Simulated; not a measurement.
A set of 12 reactions (ligand exchange), with CCSD(T)/CBS values in kJ/mol:

```
                                                                                reaction      ΔE
                   `C[SiH2][AlH][CH2]Cl` + `CC[SeH]` → `CC[Se][SiH2]C` + `[AlH2][CH2]Cl`   -42.8
                                          `N[Si](O)(F)Br` + HCl → `N[Si](O)(Cl)Br` + H–F    48.5
                                                `F[SiH](F)Cl` + HI → `F[SiH](Cl)I` + H–F    67.1
                             `BO[SiH2]C` + `S[SiH](Cl)Cl` → `C[SiH2]S[SiH](Cl)Cl` + `BO`    16.1
                                         `OBS[SiH3]` + `O[Si]F` → `F[Si]O[SiH3]` + `OBS`   -46.4
`[AlH2][O]CS[SiH3]` + `[CH3][Al]([OH])[OH]` → `[CH3][Al]([OH])[O][SiH3]` + `[AlH2][O]CS`   -53.6
                           `OC[SiH](O)F` + `[NH2][GeH3]` → `O[SiH](F)[NH][GeH3]` + CH₃OH   -96.4
                `C[CH2][AlH][O][SiH3]` + `N[SiH3]` → `[SiH3]N[SiH3]` + `C[CH2][AlH][OH]`    54.9
                                             `O[SiH](O)Br` + CH₃SH → `CS[SiH](O)O` + HBr    40.2
                                          `[CH3][Ge][Cl]` + CH₃SH → `C[S][Ge][Cl]` + CH₄  -123.5
                                          `C[Se]BCl` + `BC(O)O` → `BC(O)OBCl` + `C[SeH]`   -42.7
                               `CC1=[C]([AlH2])N1` + `CCCS` → `CCC[S][AlH2]` + `CC1=CN1`   -56.2
```

Gas-phase electronic energies from the program, PBE0-D4/def2-TZVP geometries. CCSD(T)/CBS is the MP2 limit (def2-TZVPP, def2-QZVPP) plus CCSD(T) − MP2 in def2-TZVPP, frozen cores. This one scheme is used for every species. Functionals use def2-TZVPP. B3LYP here is the variant with VWN-RPA as its local correlation; programs differ in this. def2 core potentials past Kr. For Br, Ge, I, Se outer-core shells are correlated without core-valence functions, which leaves a few kJ/mol of doubt a bond. Scalar relativity is left out up to krypton. Each species was taken in one conformer, which may not be the lowest. Close contacts that the SMILES don't draw, and that count in the energies: Cl···Al 2.46 Å in `C[SiH2][AlH][CH2]Cl`; S···Al 2.50 Å in `[AlH2][O]CS[SiH3]`; S···Al 2.54 Å in `[AlH2][O]CS`; O···B 1.66 Å in `BC(O)O`.

(1) Give the mean, mean absolute and largest difference (level minus CCSD(T)/CBS, kJ/mol) for: PBE-D4, PBE0-D4, B3LYP-D4, ωB97M-V, r2SCAN, PBE0, HF/def2-TZVPP, MP2/def2-TZVPP, CCSD(T)/def2-TZVPP, HF/def2-QZVPP, SCS-MP2/def2-QZVPP, HF/CBS(def2), MP2/CBS(def2), CCSD/CBS(def2). (Best estimate.)

The largest T1 diagnostic in the set is 0.015, for `O[Si]F` (customary mark 0.02).

CCSD(T)/CBS is a level of theory with its own doubt, and the functionals carry their triple-zeta basis error, so these figures describe this set and don't rank the functionals.

Answers

(1) The calculation gave: 
```
             level  mean  mean absolute  largest
            PBE-D4   2.0           11.1     16.3
           PBE0-D4   0.7            6.3    -11.2
          B3LYP-D4   0.1            4.2    -10.3
           ωB97M-V   0.9            2.6      7.6
            r2SCAN   2.9            4.7    -11.1
              PBE0   2.5            4.1     11.7
     HF/def2-TZVPP   1.3           19.9    -33.4
    MP2/def2-TZVPP  -1.2            2.1     -5.3
CCSD(T)/def2-TZVPP   1.6            3.9     10.8
     HF/def2-QZVPP   1.4           21.3    -35.1
SCS-MP2/def2-QZVPP  -0.9            4.1     -8.5
      HF/CBS(def2)   1.4           21.5    -35.3
     MP2/CBS(def2)  -2.8            4.9    -11.7
    CCSD/CBS(def2)   0.3            3.7      6.4
```

Wall-clock times of runs on species here (2 to 15 atoms): PBE-D4/def2-TZVPP single point (46 runs), 0.2 to 11 s each on 2 to 4 threads, plus one NVIDIA H100 GPU for 2 of the runs; B3LYP-D4/def2-TZVPP single point (46 runs), 0.25 to 15 s each on 2 to 4 threads, plus one NVIDIA H100 GPU for 2 of the runs; CCSD(T)/def2-QZVPP single point (11 runs), 0.75 to 87 s each on 2 to 4 threads, plus one NVIDIA H100 GPU for 2 of the runs; wB97M-V/def2-TZVPP single point (46 runs), 0.55 to 26 s each on 2 to 4 threads, plus one NVIDIA H100 GPU for 2 of the runs; PBE0-D4/def2-TZVP relaxation (46 runs), 0.65 s to 2.4 min each on 2 to 4 threads, plus one NVIDIA H100 GPU for 4 of the runs; PBE0-D4/def2-TZVP vibrational analysis (39 runs), 1.2 s to 4.6 min each on 2 to 4 threads, plus one NVIDIA H100 GPU for 2 of the runs. They ran on various AMD EPYC, Arm Neoverse and Intel Xeon processors (where recorded). Some hosts and some GPUs were shared, so the times are rough. The program was a development build.
